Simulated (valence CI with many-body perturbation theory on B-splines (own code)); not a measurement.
# Es LXVII in brief

Calculated by valence CI with perturbative core correlation (CI+MBPT): five valence electrons over a frozen Dirac-Fock core [Ar] 3d10, radial functions for each j: 9 s, 9 p, 8 d, 6 f, 3 g, 1 h, with the one-electron correlation potential Σ1, the two-electron term Σ2, the three-electron term Σ3, Breit, model QED; selected CI, second order for the rest, scaled by the run's own slope (own B-spline code, finite nucleus).

No measured spectrum was set against this ion. As an estimate, large intervals hold to a few tenths of a per cent, small ones and those within an open d or f shell to about a per cent. Among the levels kept, up to 630 cm⁻¹ of a level comes from second order outside the variational space, and about a tenth of that is noise between levels of different J, which matters for small intervals.

Levels are named by their leading jj configuration (3d3/2^4 stands for four electrons in 3d with j = 3/2), which in mixed levels can hold well under half, so a name can repeat and another be missing.

Rates and lifetimes use the calculated energies. Strong lines usually hold to 10 to 20 %, long lifetimes can be off by a factor of two.

(1) What is the ground level?

(2) What are the static dipole polarisabilities of the lowest levels?

(3) What is the ionisation energy?

(4) Among levels below 68.234 Ry, which E1 lines absorb most strongly from the ground level?

(5) Name the longest-lived excited levels whose lifetime is computed, and their main decay.

(6) Where does the other parity begin?

(7) How well does LS coupling describe the low levels?

Results:

(1) (4s^2 4p1/2^2 4p3/2) J=3/2, composition 49 % 4s2 4p3 2P° + 27 % 4s2 4p3 2D° + 23 % 4s2 4p3 4S°, g = 1.333.

(2) (4s^2 4p1/2^2 4p3/2) J=3/2 0.00653 (tensor 0.00030) bohr³, of which the core gives 0.000488.

(3) 4707.4 eV; NIST lists 4700 ± 40 eV (theoretical).

(4) to (4s^2 4p1/2 4p3/2 4d3/2) J=5/2 at 1.696 nm, f = 0.850; to (4s^2 4p1/2 4p3/2 4d3/2) J=3/2 at 1.688 nm, f = 0.811; to (4s 4p1/2^2 4p3/2^2) J=3/2 at 1.902 nm, f = 0.342.

(5) (4s^2 4p1/2 4p3/2 4d5/2) J=9/2 at 58.861 Ry lives 8.18 ns, mostly by E2 to (4s^2 4p1/2^2 4d5/2) J=5/2; (4s^2 4p1/2 4p3/2^2) J=5/2 at 34.010 Ry lives 3.25 ns, mostly by M1 to (4s^2 4p1/2^2 4p3/2) J=3/2; (4s^2 4p1/2 4p3/2^2) J=1/2 at 34.788 Ry lives 1.82 ns, mostly by M1 to (4s^2 4p1/2^2 4p3/2) J=3/2.

(6) At (4s^2 4p1/2^2 4d3/2) J=3/2, 18.150 Ry.

(7) Among the lowest 20 levels the leading LS term, summed over configurations, holds 55 % on average. For single configurations the figures are 54 % in LS and 98 % in jj coupling. Terms mix most in the J = 5/2 level at 25.752 Ry, where the leading one holds 36 %.

Timing: the run behind this took 71 s of wall time on one thread of Arm Neoverse V1. The host was shared with other jobs.
